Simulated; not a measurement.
All-electron atom: neutral roentgenium in [Rn] 5f14 6d10 7s1 (a chosen configuration; the ground configuration is not known).

All-electron calculation, scalar-relativistic Kohn-Sham, LDA (Slater exchange, Perdew-Wang correlation), spin-polarised, spherical densities, finite nucleus; open shells are filled with parallel spins first (spin-orbit coupling, left out, can overturn this in heavy ions); Fermi nuclear charge, rms radius 6.05 fm (estimated from 0.836 A^(1/3) + 0.57 fm). Program: a radial shooting solver on a logarithmic mesh with Libxc functionals.

Energy parts (hartree):
total: -45759.5575
kinetic: 60047.6809
electron-nucleus: -121528.9172
Hartree: 16371.3383
exchange-correlation: -649.6595

Orbitals (lengths in bohr, moments of r in powers of bohr; <r^-3> diverges for s and p1/2):
orbital,occ.,eigenvalue (hartree),<1/r>,<r^-3>
1s up,1,-6884.819,182.5,-
1s down,1,-6884.818,182.5,-
2s up,1,-1395.003,43.11,-
2s down,1,-1395.003,43.11,-
2p up,3,-1055.701,30.98,111100
2p down,3,-1055.700,30.98,111100
3s up,1,-372.6540,15.40,-
3s down,1,-372.6538,15.40,-
3p up,3,-282.0136,12.12,29110
3p down,3,-282.0134,12.12,29110
3d up,5,-225.7665,10.92,2591
3d down,5,-225.7662,10.92,2591
4s up,1,-105.5911,6.738,-
4s down,1,-105.5908,6.738,-
4p up,3,-76.24747,5.499,8412
4p down,3,-76.24706,5.499,8412
4d up,5,-54.85548,4.922,705.2
4d down,5,-54.85505,4.922,705.2
4f up,7,-34.82314,4.565,165.5
4f down,7,-34.82273,4.565,165.5
5s up,1,-26.93594,3.193,-
5s down,1,-26.93536,3.193,-
5p up,3,-17.16895,2.616,2395
5p down,3,-17.16823,2.616,2395
5d up,5,-9.41672,2.229,176.2
5d down,5,-9.41577,2.229,176.2
5f up,7,-2.32641,1.779,29.33
5f down,7,-2.32518,1.780,29.34
6s up,1,-4.64328,1.437,-
6s down,1,-4.64177,1.437,-
6p up,3,-2.07609,1.098,460.4
6p down,3,-2.07257,1.099,461.6
6d up,5,-0.24853,0.7015,16.75
6d down,5,-0.23631,0.7059,17.03
7s up,1,-0.32499,0.4947,-
7s down,0,-0.30665,0.4940,-

The highest occupied level is 6d down at -6.430 eV. The configuration is held as typed, so some empty levels lie below it. Summed over all electrons, <r^2> = 78.17 bohr^2, which gives a Langevin (diamagnetic) susceptibility term of -61.9 x 10^-6 cm^3/mol. Spin moment in Bohr magnetons: 1.

Cost: the run behind this needed 0.53 s on one thread (processor not recorded).
